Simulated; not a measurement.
Coupled-cluster diagnostics for Zr(C5H4Me)H3 (C6H10Zr).

Geometry of the singlet (PBE-D4/def2-SVP):

```xyz
17

Zr   -1.4088    0.0064    0.9032
C     0.4872    0.2269   -0.6967
C     0.3091    1.0355   -1.9476
C     0.9475    0.7137    0.5679
C     0.9603   -0.3788    1.4877
C     0.5167   -1.5435    0.7995
C     0.2216   -1.1708   -0.5476
H    -0.4891    0.6160   -2.5905
H     1.2492    1.0404   -2.5400
H     0.0580    2.0899   -1.7184
H     1.2414    1.7469    0.7853
H     1.2305   -0.3263    2.5501
H     0.3970   -2.5414    1.2380
H    -0.1465   -1.8352   -1.3382
H    -2.4218   -0.5252   -0.5821
H    -1.4073    1.8590    1.1885
H    -1.7450   -1.0135    2.4409
```

In the def2 sets Zr takes a core potential; there is no spin–orbit coupling. Correlated methods freeze 6 core orbitals; core or outer-core shells of Zr are correlated, in sets that lack core-valence functions.

(1) Estimate the CCSD(T) correlation energy, the shares of MP2 and (T), T1 and the reference's ⟨S²⟩ for: charge 0, singlet, own geometry in def2-SVP; and the rough time on 2 threads of AMD EPYC 7R13 on a shared host and a share (18 GiB) of an NVIDIA H100 80GB HBM3.

Results:

(1) 
```json
{"state": "charge 0, singlet, own geometry", "basis": "def2-SVP", "correlation (eV)": "-32.297", "MP2 share (%)": "91.6", "(T) share (%)": "4.1", "T1": "0.013", "⟨S²⟩ (pure)": "0.00 (0.00)", "wall time": "2.6 s"}
```
Customary marks for T1 are 0.02 (closed shells), 0.045 (open shells) and about 0.05 (3d metals). T1 stays under 0.02 throughout.
